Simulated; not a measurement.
Reaction (ligand exchange at the In–F bond): `[F][In]([F])[SH]` + CH₃OH → `C[O][In]([F])[SH]` + H–F

Isolated molecules relaxed with PBE0-D4/def2-TZVP; ΔE leaves out vibrations. CCSD(T)/CBS adds triple-zeta CCSD(T) − MP2 to the extrapolated MP2 energy (def2 sets, frozen cores). This one scheme is used for every species. Functionals use def2-TZVPP. B3LYP here is the variant with VWN-RPA as its local correlation; programs differ in this. Elements past krypton have def2 core potentials. For In outer-core shells are correlated without core-valence functions, which leaves a few kJ/mol of doubt a bond. One conformer a species, not always the lowest.

`[F][In]([F])[SH]`:

```xyz
5

F    -0.401    1.996   -0.334
In   -0.554    0.076   -0.162
F    -2.331   -0.548   -0.583
S     1.232   -1.292    0.485
H     2.055   -0.233    0.594
```

CH₃OH:

```xyz
6

C    -0.011    0.223   -0.278
O     0.546   -0.728    0.600
H     0.749    0.453   -1.024
H    -0.280    1.156    0.233
H    -0.897   -0.159   -0.800
H    -0.107   -0.945    1.269
```

`C[O][In]([F])[SH]`:

Cartesian coordinates in Å:
```
C 1.559 -0.729 -0.161
O 0.167 -0.700 -0.397
In -0.964 0.758 0.266
F 0.080 2.123 1.184
S -3.288 0.984 0.045
H 1.948 0.194 0.284
H 1.806 -1.558 0.511
H 2.080 -0.892 -1.110
H -3.388 -0.180 -0.621
```

H–F:

Cartesian coordinates in Å:
```
F 0.298 0.149 -0.317
H -0.298 -0.149 0.317
```

**Question.** Is it downhill or uphill in electronic energy at CCSD(T)/CBS, and by how much? (An estimate is asked.)

**Answer.** Computed: Uphill: ΔE = +24.3 kJ/mol.

**Question.** What do these levels give: LDA (SPW92), revPBE-D4, r2SCAN0-D4, B3LYP, CCSD/def2-SVP, SCS-MP2/def2-QZVPP? (An estimate is asked.)

**Answer.** The program gave: LDA (SPW92) 25.3, revPBE-D4 32.4, r2SCAN0-D4 33.8, B3LYP 39.7, CCSD/def2-SVP 37.2, SCS-MP2/def2-QZVPP 26.5 kJ/mol.

Largest T1 diagnostic among the species: 0.016.

The D4 term adds −5.9 kJ/mol with B3LYP and −3.4 kJ/mol with PBE0; it sums over pairs of atoms, weighted by their polarisabilities, and B3LYP, whose exchange is more repulsive, gets the larger term. In def2-TZVPP, CCSD(T) changes the Hartree–Fock value by −22.0 kJ/mol (the triples alone add −3.0 kJ/mol) and MP2 changes it by −26.0 kJ/mol. At CCSD(T), def2-SVP lies +10.4 kJ/mol from the extrapolated value and def2-TZVPP +0.1 kJ/mol.

Wall-clock times of runs on species here (2 to 9 atoms): CCSD(T)/def2-SVP single point (4 runs), 0.15 to 5.5 s each on 2 to 4 threads; PBE0-D4/def2-TZVPP single point (4 runs), 0.15 to 2.5 s each on 2 to 4 threads; r2SCAN0-D4/def2-TZVPP single point (4 runs), 0.45 to 3.9 s each on 2 to 4 threads; PBE0-D4/def2-TZVP relaxation (4 runs), 0.76 s to 1.8 min each on 2 to 4 threads; CCSD(T)/def2-TZVPP single point (4 runs), 0.25 s to 2.1 min each on 2 to 4 threads; CCSD(T)/def2-QZVPP single point (2 runs), 0.75 to 87 s each on 2 threads. They ran on Arm Neoverse V2 or Intel Xeon at 2.8 GHz (where recorded). Some hosts were shared, and the program was a development build.
